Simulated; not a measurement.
NO$_{2}$, charge -1, singlet, geometry from GFN2-xTB (a state made from the parent by changing its charge) (a gas-phase anion, which may not be bound at this level). Base run: CAM-B3LYP/def2-SV(P).

The input:
Input:
```yaml
crystal:
  periodic: [false, false, false]
  atoms:
    - {symbol: O, position_ang: [1.08426907, -0.21140789, -0.00015868]}
    - {symbol: N, position_ang: [0.00420718, 0.46024537, 0.01152242]}
    - {symbol: O, position_ang: [-1.08795035, -0.19130681, -0.00992344]}
basis:
  gaussian:
    orbitals: def2-SV_P_.json
hamiltonian:
  xc: cam_b3lyp
total_charge: -1
```
The basis file holds def2-SV(P) in the JSON format of the Basis Set Exchange.

Each row names what was changed in the base input (with any setting that the change needs).

| change | ΔE vs base (eV) |
|---|---|
| base | 0.00 |
| symmetry_tolerance_ang = 0.01 | 0.00 |
| occupation = up:A1:6 A2:1 B1:1 B2:4 down:A1:6 A2:1 B1:1 B2:4 | 0.00 |
| occupation = up:A1:6 A2:1 B1:2 B2:3 down:A1:6 A2:1 B1:2 B2:3 | 11.74 |
| occupation = up:A1:5 A2:1 B1:1 B2:5 down:A1:5 A2:1 B1:1 B2:5 | 26.89 |
| occupation = up:A1:6 B1:2 B2:4 down:A1:6 B1:2 B2:4 | 12.92 |
| occupation = up:A1:5 A2:2 B1:1 B2:4 down:A1:5 A2:2 B1:1 B2:4 | 63.39 |

A gas-phase anion may not be bound at this level; its values then depend on the basis.
